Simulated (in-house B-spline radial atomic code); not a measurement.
Orbital energies and mean radii along the 42-electron series, configuration 1s2 2s2 2p6 3s2 3p6 3d10 4s2 4p6 4d3/2(4) 4d5/2(2). The effective charge is n√(-2ε), a non-relativistic measure. Computed with an all-electron radial atomic-structure program (B-spline basis): Dirac-Hartree-Fock, jj configuration that fills j = l - 1/2 first, finite nuclei.

```tsv
ion	Z	energy of 3p3/2 (Eh)	mean radius of 3p3/2 (bohr)	energy of 4p3/2 (Eh)	mean radius of 4p3/2 (bohr)	energy of 4s1/2 (Eh)	mean radius of 4s1/2 (bohr)	effective charge of 3p3/2
Rn44+	86	-205.28	0.16781	-93.805	0.35155	-106.74	0.33038	60.787
Fr45+	87	?	?	?	?	?	?	?
Ra46+	88	-219.47	0.16302	-101.1	0.34025	-115.28	0.31886	62.853
Ac47+	89	-226.75	0.16072	-104.85	0.33485	-119.7	0.31333	63.886
Th48+	90	-234.15	0.15847	-108.67	0.32961	-124.21	0.30796	64.921
Pa49+	91	-241.68	0.15628	-112.55	0.32453	-128.83	0.30271	65.956
U50+	92	-249.33	0.15415	-116.51	0.31959	-133.55	0.2976	66.993
Np51+	93	-257.11	0.15207	-120.54	0.31479	-138.38	0.29261	68.029
Pu52+	94	-265.02	0.15003	-124.64	0.31012	-143.31	0.28775	69.067
Am53+	95	-273.05	0.14805	-128.8	0.30558	-148.35	0.283	70.106
Cm54+	96	-281.21	0.14611	-133.04	0.30117	-153.51	0.27836	71.146
Bk55+	97	?	?	?	?	?	?	?
Cf56+	98	-297.9	0.14237	-141.73	0.29268	-164.15	0.26939	73.227
Es57+	99	-306.44	0.14056	-146.18	0.2886	-169.65	0.26506	74.27
Fm58+	100	?	?	?	?	?	?	?
Md59+	101	-323.91	0.13706	-155.29	0.28075	-181	0.25666	76.357
No60+	102	-332.84	0.13537	-159.96	0.27697	-186.86	0.25259	77.402
Lr61+	103	-341.89	0.13371	-164.7	0.27328	-192.85	0.24861	78.448
Rf62+	104	-351.08	0.13209	-169.5	0.26968	-198.97	0.2447	79.495
Db63+	105	-360.39	0.1305	-174.38	0.26617	-205.22	0.24087	80.543
```

(1) Fill in the row of Fr45+.

(2) Fill in the row of Bk55+.

(3) Fill in the row of Fm58+.

(4) How does the screening of 3p3/2 change?

Answers

(1) energy of 3p3/2 (Eh): -212.31; mean radius of 3p3/2 (bohr): 0.16538; energy of 4p3/2 (Eh): -97.417; mean radius of 4p3/2 (bohr): 0.34581; energy of 4s1/2 (Eh): -110.96; mean radius of 4s1/2 (bohr): 0.32454; effective charge of 3p3/2: 61.82.

(2) energy of 3p3/2 (Eh): -289.49; mean radius of 3p3/2 (bohr): 0.14422; energy of 4p3/2 (Eh): -137.35; mean radius of 4p3/2 (bohr): 0.29687; energy of 4s1/2 (Eh): -158.77; mean radius of 4s1/2 (bohr): 0.27382; effective charge of 3p3/2: 72.186.

(3) energy of 3p3/2 (Eh): -315.11; mean radius of 3p3/2 (bohr): 0.13879; energy of 4p3/2 (Eh): -150.7; mean radius of 4p3/2 (bohr): 0.28462; energy of 4s1/2 (Eh): -175.26; mean radius of 4s1/2 (bohr): 0.26082; effective charge of 3p3/2: 75.313.

(4) Z less the effective charge goes from 25.21 at Z = 86 to 24.46 at Z = 105; as the effective charge is taken from the energy by the non-relativistic formula, relativistic binding enters this too.

Run times: 20 timed runs behind this took 0.37 to 1.2 s of wall time each (median 0.54 s), on one thread (processor not recorded).
